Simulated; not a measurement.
Born–Oppenheimer molecular dynamics of GeH2OS (5 atoms, charge 0, multiplicity 1). It starts at the highest image of a converged band, a first-order saddle point between two minima.

All numbers below come from RKS r2SCANh/def2-SVPD.

```
ensemble                      : NVE (velocity Verlet)
time step                     : 0.5 fs
steps asked                   : 200
starting velocities drawn for : 300 K
seed                          : 5677
```

First frame:

```xyz
5
Properties=species:S:1:pos:R:3
O -1.312 -0.693 0.375
Ge -0.124 0.637 0.337
S 1.851 0.051 -0.209
H -0.885 -1.559 0.313
H 0.520 1.490 -0.857
```

Q: What does the run give?

A: The run went to its last step.

| Property | Result |
| --- | --- |
| steps done | 200 |
| time covered | 100 fs |
| mean temperature over the second half | 2755 K |
| spread of the potential energy over the second half | 66.6 meV per atom |
| mean potential energy of the second half above the start | -190.5 meV per atom |

The conserved energy stayed within 0.34 meV per atom of its start (net change 0.038 meV per atom), so the integration is sound. The system heated up, since it started high on the potential surface and ran downhill. A run of 0.1 ps of so small a system gives no equilibrium averages. The orbitals stay closed-shell, which can raise the energy where a bond breaks towards radicals; this wasn't checked here.

Q: What happens to the structure?

A: The step under study would form Ge2–H5 and break S3–H5. These pairs go: Ge2–H5 1.60 → 1.72 Å, S3–H5 2.06 → 3.15 Å. In the last frame they stand as after the step (other bonds may differ from the relaxed reactants and products). It ends as one piece, GeH2OS. Pairs count as bonded within 1.25 times the sum of covalent radii (0.12 Å more for H–H). The details hang on the random start.

Q: How do temperature and energy run in time?

A: 
| time (fs) | T (K) | potential energy less start (eV) | conserved less start (meV/atom) |
| --- | --- | --- | --- |
| 0.0 | 300 | 0.000 | 0.00 |
| 3.0 | 244 | 0.022 | 0.08 |
| 6.0 | 203 | 0.038 | 0.09 |
| 9.0 | 217 | 0.032 | 0.02 |
| 12.0 | 264 | 0.015 | 0.10 |
| 15.0 | 529 | -0.088 | 0.17 |
| 18.0 | 1296 | -0.386 | 0.10 |
| 21.0 | 2591 | -0.888 | -0.01 |
| 24.0 | 3823 | -1.367 | -0.12 |
| 27.0 | 4321 | -1.560 | -0.19 |
| 30.0 | 4110 | -1.478 | -0.14 |
| 33.0 | 3536 | -1.255 | -0.07 |
| 36.0 | 2668 | -0.919 | -0.07 |
| 39.0 | 1915 | -0.626 | 0.09 |
| 42.0 | 2104 | -0.699 | 0.13 |
| 45.0 | 2855 | -0.992 | -0.16 |
| 48.0 | 2987 | -1.042 | -0.11 |
| 51.0 | 2870 | -0.997 | 0.01 |
| 54.0 | 2875 | -0.999 | -0.06 |
| 57.0 | 2689 | -0.927 | -0.14 |
| 60.0 | 2024 | -0.668 | 0.09 |
| 63.0 | 1663 | -0.528 | 0.05 |
| 66.0 | 1745 | -0.560 | 0.06 |
| 69.0 | 2594 | -0.890 | -0.01 |
| 72.0 | 3677 | -1.310 | -0.13 |
| 75.0 | 4069 | -1.463 | -0.25 |
| 78.0 | 3221 | -1.133 | -0.07 |
| 81.0 | 1884 | -0.613 | 0.15 |
| 84.0 | 1448 | -0.445 | 0.13 |
| 87.0 | 2053 | -0.680 | -0.01 |
| 90.0 | 3111 | -1.090 | -0.02 |
| 93.0 | 4291 | -1.549 | -0.34 |
| 96.0 | 3915 | -1.403 | -0.20 |
| 99.0 | 2708 | -0.933 | 0.05 |

Time of the run: 9.5 min on 2 threads of Arm Neoverse V2, with other jobs on the host, peak memory 0.24 GiB.
